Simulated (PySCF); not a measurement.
**Electronic absorption of C5H6F2O**

Compound: C5H6F2O.
SMILES: `FC(F)/C=C/[C@@H]1CO1`

Method used: TDDFT wB97X-D/def2-SVPD, vertical, gas phase, core orbitals frozen in the response in PySCF. The structure is a single PBE0-D3(BJ)/def2-SVP conformer in the gas phase; no vibrational or solvent corrections. Torsions of this conformer, `[F:1][CH:2]([F:3])/[CH:4]=[CH:5]/[C@@H:6]1[CH2:7][O:8]1`: F1–C2–C4–C5 5°, C4–C5–C6–C7 69°.

Task: What does the calculation give for the low-lying excited states?

Result: 

```
state  E (eV)  λ (nm)       f    main configurations (H = HOMO, L = LUMO)
   S1    6.74   183.8   0.225                      H→L (65%), H-1→L (30%)
   S2    7.04   176.2   0.217                      H-1→L (65%), H→L (31%)
   S3    7.92   156.5  0.0015                    H-2→L (72%), H-3→L (18%)
   S4    8.04   154.2   0.027                                 H→L+1 (82%)
   S5    8.28   149.7   0.020                                 H→L+2 (76%)
   S6    8.47   146.4   0.019                H-1→L+1 (41%), H-1→L+4 (21%)
   S7    8.51   145.7   0.034       H-3→L (36%), H-4→L (26%), H-2→L (15%)
   S8    8.64   143.5   0.024  H-1→L+2 (30%), H-1→L+1 (26%), H-1→L+5 (9%)
   S9    8.77   141.4   0.033                    H→L+3 (49%), H→L+4 (18%)
  S10    8.90   139.3  0.0071                    H→L+4 (37%), H→L+3 (20%)
```

Triplets (Tamm–Dancoff): T1 4.31 eV, H→L (85%); T2 6.70 eV, H-1→L (87%); T3 7.46 eV, H-2→L (79%); T4 7.66 eV, H-3→L (72%).

The lowest singlet comes at 184 nm (651 kJ/mol) in the vacuum ultraviolet; it is strong; its leading configuration is HOMO→LUMO (65%). The lowest level is also the most intense of those listed (f = 0.225). Löwdin shares by element: HOMO carbon 64% or more, oxygen 10% (atoms not listed hold the other 26%); LUMO carbon 73% or more (atoms not listed hold the other 27%). Of the 10 states listed, 8 reach f = 0.01 and none stays under 0.0005. Weighted by f, the mean energy of these states is 7.32 eV. Orbital energies (eV): HOMO-3 -12.00, HOMO-2 -11.69, HOMO-1 -10.43, HOMO -9.71, LUMO 1.13, LUMO+1 2.41, LUMO+2 2.78. No computed singlet lies in the visible range (380 to 750 nm); the lowest, at 184 nm, stands 3.48 eV above its violet end (3.26 eV). All these states lie below the vertical ionisation energy of 9.97 eV (ΔSCF). The window holds the lowest 10 singlets.

On an x86-64 server with one thread, on a shared host, this took 2.4 min.
